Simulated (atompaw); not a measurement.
B: PAW (atompaw) pseudisation with PBEsol, scalar-relativistic reference atom.

The input file (atompaw 4.2.0.5):

```
B 5
GGA-PBESOL scalarrelativistic loggrid 1500 logderivrange -3 5 201
2 2 0 0 0 0
2 0 1
2 1 2
0 0 0
c
v
v
2
3.00 2.50 2.80 1.70
y
3.55
n
y
0.35
n
y
0.25
n
custom rrkj vanderbiltortho sinc
3 0 vpsmatchnc
3.00
1.75
3.00
3.00
3.00
PWSCFOUT
UPFDX 0.0125d0 UPFXMIN -7.d0 UPFZMESH 5.d0
END
```

Command:

```bash
atompaw < B.input > B.log
```

Resulting log (summary file):

```
Completed calculations for B (AE)

 Exchange-correlation type: GGA, Perdew-Burke-Ernzerhof modified (PBEsol)

 Radial integration grid is logarithmic
 r0 =   1.4561695E-03 h =   7.2808477E-03   n =      1500 rmax =   8.0000000E+01

 Scalar relativistic calculation

 AEatom converged in  28 iterations
   nz     =   5.00
   delta  =       4.758521997905E-17

 All Electron Orbital energies:
  n  l      occupancy      energy
  1  0      2.0000000E+00 -1.3280641E+01
  2  0      1.0000000E+00 -7.2373179E-01
  2  1      2.0000000E+00 -2.9522474E-01

 Total energy
   Total                    :      -48.51175796555030

 ---
 Completed calculations for B (SC)

 Exchange-correlation type: GGA, Perdew-Burke-Ernzerhof modified (PBEsol)

 Radial integration grid is logarithmic
 r0 =   1.4561695E-03 h =   7.2808477E-03   n =      1500 rmax =   8.0000000E+01

 Scalar relativistic calculation

 SCatom converged in   1 iterations
   nz     =   5.00
   delta  =       4.875736050361E-19

 Valence Electron Orbital energies:
  n  l      occupancy      energy
   2  0      1.0000000E+00 -7.2373179E-01
   2  1      2.0000000E+00 -2.9522474E-01

 Total energy
   Total                    :      -48.51175796564065
   Valence                  :      -10.26204985830288

 PAW parameters:
       lmax =            2
         rc =    3.0197718083114879
        irc =         1050
   rc_shape =    2.4987203152002535
    rc_vloc =    2.8076178166474226
    rc_core =    1.7107064170074839
   Vloc: VPS match (norm-conservation) with l= 3;e=   0.0000E+00
   Projector type: RRKJ pseudization + Vanderbilt ortho.
   Sinc^2 compensation charge shape zeroed at   2.4987E+00

 Number of basis functions     5
 No.   n  nodes  l      Energy         Cp coeff         Occ
  1    2    1    0   -0.7237318E+00  0.2404782E+02  0.1000000E+01
  2  999    2    0    0.3550000E+01  0.3413707E-01  0.0000000E+00
  3    2    0    1   -0.2952247E+00 -0.9345000E+01  0.2000000E+01
  4  999    1    1    0.3500000E+00 -0.3062383E+00  0.0000000E+00
  5  999    0    2    0.2500000E+00 -0.2001987E+03  0.0000000E+00

 Eigenvalues of overlap operator (in the basis of projectors):
    1        5.84854128E-03
    2        1.05982418E-01
    3        1.57798827E+01
    4        4.73756231E+01
    5        7.06332465E+01

 Orbital leakage outside PAW augmentation regions
   orb  is_core?  %out_of_sphere
   1 0    T           0.00
   2 0    F          11.19
   2 1    F          21.89

 Summary of PAW energies
   Total valence energy     :    -10.26205146956282
   Smooth energy            :      1.12485296914736
   One center               :    -11.38690443871018
   Smooth kinetic           :      1.94179357219388
   Vloc energy              :     -0.44540637821013
   Smooth exch-corr         :     -1.16335635721209
   One-center xc            :     -6.04949294097367
```

The run took about 1.3 s on one core of a shared server CPU.
